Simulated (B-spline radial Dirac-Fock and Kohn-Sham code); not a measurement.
What relativity does to the binding energies of No⁶⁴⁺

System: No⁶⁴⁺, configuration [Kr] 4d2.

Both columns are ΔSCF binding energies of the configuration average from a B-spline atomic structure program: non-relativistic Hartree-Fock with a point nucleus, and Dirac-Fock with a finite nucleus and the Coulomb interaction alone, averaged over the two j levels with weights 2j+1.

```csv
shell,Hartree-Fock (eV),Dirac-Fock (eV),shift (eV),shift (%)
1s,129025.3,154234.2,+25208.93,+19.54
2s,26171.8,33335.2,+7163.41,+27.37
2p,25503.3,28041.0,+2537.75,+9.95
3s,9532.9,11510.1,+1977.29,+20.74
3p,9213.7,10015.1,+801.35,+8.70
3d,8633.7,8657.9,+24.19,+0.28
4s,4723.1,5433.9,+710.79,+15.05
4p,4562.8,4868.7,+305.98,+6.71
4d,4312.7,4353.0,+40.26,+0.93
```

Relativity binds 1s, 2s, 2p, 3s, 3p, 3d, 4s, 4p, 4d more strongly, among those listed most of all 2s in relative terms.

Values without a named source are computed, but for edge energies of neutral atoms, which are taken from tables.
